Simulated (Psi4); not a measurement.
H$_{6}$BP, charge +1, doublet, at a GFN2-xTB geometry (a state made from the parent by changing its charge; the spin is typed, not shown lowest); HF/def2-SVP run with Psi4.

Psi4 was given this input:
```
memory 2 GB

molecule {
1 2
  B     0.45246787    1.03175198    0.70924270
  H     1.55663385    1.12076363    1.16677293
  H     0.54786695    1.94634000   -0.05385383
  H    -0.12513580    0.99820092    1.75477456
  P    -0.19992142   -0.43646577   -0.30320099
  H     0.47015962   -0.69637951   -1.47983857
  H    -1.50405231   -0.32751939   -0.73136377
  H    -0.20899039   -1.65317897    0.34530999
}

set basis def2-svp
set reference uhf
set scf_type pk
set puream true
set d_convergence 1e-8

energy('scf')
print_variables()
```

Output, abridged:

```
   => Loading Basis Set <=

    Name: DEF2-SVP
    Role: ORBITAL
    Keyword: BASIS

         ---------------------------------------------------------
                                   SCF
               by Justin Turney, Rob Parrish, Andy Simmonett
                          and Daniel G. A. Smith
                              UHF Reference
         ---------------------------------------------------------

  ==> Geometry <==

    Molecular point group: c1
    Full point group: C1

    Geometry (in Angstrom), charge = 1, multiplicity = 2:

       Center              X                  Y                   Z               Mass
    ------------   -----------------  -----------------  -----------------  -----------------
         B            0.462226696754     1.047596752022     0.721180347225    11.009305360000
         H            1.566392676754     1.136608402022     1.178710577225     1.007825032230
         H            0.557625776754     1.962184772022    -0.041916182775     1.007825032230
         H           -0.115376973246     1.014045692022     1.766712207225     1.007825032230
         P           -0.190162593246    -0.420620997978    -0.291263342775    30.973761998420
         H            0.479918446754    -0.680534737978    -1.467900922775     1.007825032230
         H           -1.494293483246    -0.311674617978    -0.719426122775     1.007825032230
         H           -0.199231563246    -1.637334197978     0.357247637225     1.007825032230

  Running in c1 symmetry.

  Rotational constants: A =      2.03699  B =      0.35972  C =      0.35127 [cm^-1]
  Rotational constants: A =  61067.37911  B =  10784.22128  C =  10530.70664 [MHz]
  Nuclear repulsion =   59.853808833048504

  Charge       = 1
  Multiplicity = 2
  Electrons    = 25
  Nalpha       = 13
  Nbeta        = 12

  ==> Algorithm <==

  SCF Algorithm Type is PK.
  DIIS enabled.
  MOM disabled.
  Fractional occupation disabled.
  Guess Type is SAD.
  Energy threshold   = 1.00e-06
  Density threshold  = 1.00e-08
  Integral threshold = 1.00e-12

  ==> Primary Basis <==

  Basis Set: DEF2-SVP
    Blend: DEF2-SVP
    Number of shells: 32
    Number of basis functions: 62
    Number of Cartesian functions: 64
    Spherical Harmonics?: true
    Max angular momentum: 2

  ==> Integral Setup <==

  Using in-core PK algorithm.
   Calculation information:
      Number of atoms:                   8
      Number of AO shells:              32
      Number of primitives:             60
      Number of atomic orbitals:        64
      Number of basis functions:        62

      Integral cutoff                 1.00e-12
      Number of threads:                 1

  Performing in-core PK
  Using 3816162 doubles for integral storage.
  We computed 138681 shell quartets total.
  Whereas there are 139656 unique shell quartets.

  ==> DiskJK: Disk-Based J/K Matrices <==

    J tasked:                  Yes
    K tasked:                  Yes
    wK tasked:                  No
    Schwarz Cutoff:          1E-12

  Minimum eigenvalue in the overlap matrix is 4.2398211572E-03.
  Reciprocal condition number of the overlap matrix is 8.2148051207E-04.
    Using symmetric orthogonalization.

  ==> Pre-Iterations <==

  SCF Guess: Superposition of Atomic Densities via on-the-fly atomic UHF (no occupation information).

   -------------------------
    Irrep   Nso     Nmo
   -------------------------
     A         62      62
   -------------------------
    Total      62      62
   -------------------------

  ==> Iterations <==

                        Total Energy        Delta E     RMS |[F,P]|

   @UHF iter SAD:  -368.38080082943713   -3.68381e+02   0.00000e+00
   @UHF iter   1:  -368.32529903219654    5.55018e-02   3.90685e-03 ADIIS/DIIS
   @UHF iter   2:  -368.39366405477585   -6.83650e-02   1.31572e-03 ADIIS/DIIS
   @UHF iter   3:  -368.40278431064428   -9.12026e-03   5.25566e-04 ADIIS/DIIS
   @UHF iter   4:  -368.40486217617229   -2.07787e-03   2.27786e-04 ADIIS/DIIS
   @UHF iter   5:  -368.40549937686774   -6.37201e-04   1.30696e-04 ADIIS/DIIS
   @UHF iter   6:  -368.40582779086469   -3.28414e-04   7.85462e-05 DIIS
   @UHF iter   7:  -368.40599719727095   -1.69406e-04   4.15985e-05 DIIS
   @UHF iter   8:  -368.40604569397726   -4.84967e-05   1.50305e-05 DIIS
   @UHF iter   9:  -368.40604999705374   -4.30308e-06   5.68303e-06 DIIS
   @UHF iter  10:  -368.40605041447412   -4.17420e-07   2.02261e-06 DIIS
   @UHF iter  11:  -368.40605045824441   -4.37703e-08   7.15447e-07 DIIS
   @UHF iter  12:  -368.40605046342176   -5.17736e-09   2.38171e-07 DIIS
   @UHF iter  13:  -368.40605046394501   -5.23244e-10   8.70979e-08 DIIS
   @UHF iter  14:  -368.40605046401117   -6.61657e-11   2.53296e-08 DIIS
   @UHF iter  15:  -368.40605046401652   -5.34328e-12   7.82478e-09 DIIS
  Energy and wave function converged.

  ==> Post-Iterations <==

   @Spin Contamination Metric:   1.920968151E-02
   @S^2 Expected:                7.500000000E-01
   @S^2 Observed:                7.692096815E-01
   @S   Expected:                5.000000000E-01
   @S   Observed:                5.000000000E-01

    Orbital Energies [Eh]
    ---------------------

    Alpha Occupied:

       1A    -80.196078     2A     -7.830022     3A     -7.768393
       4A     -5.668724     5A     -5.668426     6A     -5.668049
       7A     -1.156621     8A     -1.004017     9A     -0.815699
      10A     -0.809683    11A     -0.771863    12A     -0.746414
      13A     -0.693834

    Alpha Virtual:

      14A     -0.064266    15A     -0.029876    16A     -0.029219
      17A      0.014662    18A      0.044473    19A      0.056667
      20A      0.099857    21A      0.166976    22A      0.186423
      23A      0.188804    24A      0.202397    25A      0.289477
      26A      0.313871    27A      0.422221    28A      0.468004
      29A      0.475273    30A      0.486865    31A      0.545987
      32A      0.643252    33A      0.656597    34A      0.679378
      35A      0.682570    36A      0.754858    37A      0.908284
      38A      0.942725    39A      1.003220    40A      1.052301
      41A      1.110840    42A      1.275563    43A      1.386585
      44A      1.392416    45A      1.511201    46A      1.526029
      47A      1.575053    48A      1.606951    49A      1.684434
      50A      1.727872    51A      1.792053    52A      1.812909
      53A      1.870808    54A      1.927694    55A      2.033867
      56A      2.157920    57A      2.175742    58A      2.341708
      59A      2.388529    60A      2.578642    61A      2.668981
      62A      2.675806

    Beta Occupied:

       1A    -80.196072     2A     -7.825808     3A     -7.768370
       4A     -5.668764     5A     -5.668633     6A     -5.667729
       7A     -1.147004     8A     -0.916787     9A     -0.806997
      10A     -0.796405    11A     -0.710396    12A     -0.700488

    Beta Virtual:

      13A     -0.279380    14A     -0.044787    15A     -0.026525
      16A     -0.023844    17A      0.026046    18A      0.062484
      19A      0.074207    20A      0.115611    21A      0.178952
      22A      0.193141    23A      0.197157    24A      0.252909
      25A      0.291225    26A      0.324512    27A      0.429807
      28A      0.471000    29A      0.477281    30A      0.492900
      31A      0.592490    32A      0.644396    33A      0.659445
      34A      0.694763    35A      0.714567    36A      0.805518
      37A      0.935193    38A      0.955590    39A      1.012998
      40A      1.057545    41A      1.143691    42A      1.303588
      43A      1.387713    44A      1.419537    45A      1.522679
      46A      1.529648    47A      1.601753    48A      1.656736
      49A      1.710639    50A      1.736200    51A      1.796801
      52A      1.816986    53A      1.887007    54A      1.960596
      55A      2.054103    56A      2.173862    57A      2.177561
      58A      2.343545    59A      2.392292    60A      2.623438
      61A      2.684641    62A      2.696829

    Final Occupation by Irrep:
              A
    DOCC [    12 ]
    SOCC [     1 ]
    NA   [    13 ]
    NB   [    12 ]

  @UHF Final Energy:  -368.40605046401652

   => Energetics <=

    Nuclear Repulsion Energy =             59.8538088330485039
    One-Electron Energy =                -619.8484457231550095
    Two-Electron Energy =                 191.5885864260899609
    Total Energy =                       -368.4060504640165163

  UHF NO Occupations:
  HONO-2 :   11  A 1.9973810
  HONO-1 :   12  A 1.9940119
  HONO-0 :   13  A 1.0000000
  LUNO+0 :   14  A 0.0059881
  LUNO+1 :   15  A 0.0026190
  LUNO+2 :   16  A 0.0009403
  LUNO+3 :   17  A 0.0000605

Computation Completed

Properties will be evaluated at   0.000000,   0.000000,   0.000000 [a0]

Properties computed using the SCF density matrix

 Multipole Moments:

 ------------------------------------------------------------------------------------
     Multipole            Electronic (a.u.)      Nuclear  (a.u.)        Total (a.u.)
 ------------------------------------------------------------------------------------

 L = 1.  Multiply by 2.5417464519 to convert [e a0] to [Debye]
 Dipole X            :         -0.2791792            0.4794792            0.2003000
 Dipole Y            :         -0.7985903            0.7784993           -0.0200909
 Dipole Z            :         -0.5225302            0.5865309            0.0640007
 Magnitude           :                                                    0.2112341

 ------------------------------------------------------------------------------------

  Variable Map:
  ----------------------------------------------------------------------------
  "CURRENT ENERGY"           =>    -368.406050464017
  "CURRENT REFERENCE ENERGY" =>    -368.406050464017
  "DD SOLVATION ENERGY"      =>       0.000000000000
  "HF KINETIC ENERGY"        =>     368.397449055307
  "HF POTENTIAL ENERGY"      =>    -736.803499519323
  "HF TOTAL ENERGY"          =>    -368.406050464017
  "HF VIRIAL RATIO"          =>       2.000023348177
  "NUCLEAR REPULSION ENERGY" =>      59.853808833049
  "ONE-ELECTRON ENERGY"      =>    -619.848445723155
  "PCM POLARIZATION ENERGY"  =>       0.000000000000
  "PE ENERGY"                =>       0.000000000000
  "SCF ITERATION ENERGY"     =>    -368.406050464017
  "SCF ITERATIONS"           =>      15.000000000000
  "SCF TOTAL ENERGY"         =>    -368.406050464017
  "TWO-ELECTRON ENERGY"      =>     191.588586426090

  Array Variable Map:
  ----------------------------------------------------------------------------
  "CURRENT DIPOLE"           =>       0.200300047857 ... 0.064000706062 1 by 3
  "SCF DIPOLE"               =>       0.200300047857 ... 0.064000706062 1 by 3
  "SCF TOTAL ENERGIES"       =>    -368.380800829437 ... -368.406050464017 1 by 16
```
